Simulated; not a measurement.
Compare A (`C[SiH]([SiH3])C=S`) with its isomer B (`C=C[SiH2][SiH2]S`).

Program: an electronic-structure code. Geometries: PBE0-D4/def2-TZVP. ΔE: electronic, gas phase. CCSD(T)/CBS adds triple-zeta CCSD(T) − MP2 to the extrapolated MP2 energy (def2 sets, frozen cores). DFT in def2-TZVPP. B3LYP here is the variant with VWN-RPA as its local correlation; programs differ in this. One conformer a species, not always the lowest.

(1) Which isomer does CCSD(T)/CBS put lower? Give the gap. (Best estimate.)

(2) Give E(B) − E(A) in kJ/mol with PBE-D4, r2SCAN-D4, MP2/def2-TZVPP, HF/def2-TZVPP, B3LYP-D4, PBE0-D4, B3LYP. (Best estimate.)

Largest T1 diagnostic: 0.015.

Results:

(1) The program gave: B, by 64.8 kJ/mol.

(2) The calculation gave: PBE-D4 -60.2, r2SCAN-D4 -63.9, MP2/def2-TZVPP -61.3, HF/def2-TZVPP -78.7, B3LYP-D4 -63.8, PBE0-D4 -66.8, B3LYP -62.7. None reverses the order clearly.

In def2-TZVPP, CCSD(T) changes the Hartree–Fock value by +17.5 kJ/mol (the triples alone add +3.8 kJ/mol) and MP2 changes it by +17.4 kJ/mol. From PBE to PBE0 (25 % exact exchange), in def2-TZVPP and without D4, E(B) − E(A) moves by −6.7 kJ/mol.

Wall-clock times of runs on species here (13 atoms): PBE-D4/def2-TZVPP single point (2 runs), 3 to 3.6 s each; CCSD(T)/def2-TZVPP single point (2 runs), 3.5 to 5 min each. They ran on 4 threads of Arm Neoverse V1 or Arm Neoverse V2. The hosts were shared, so the times are rough. The program was a development build.
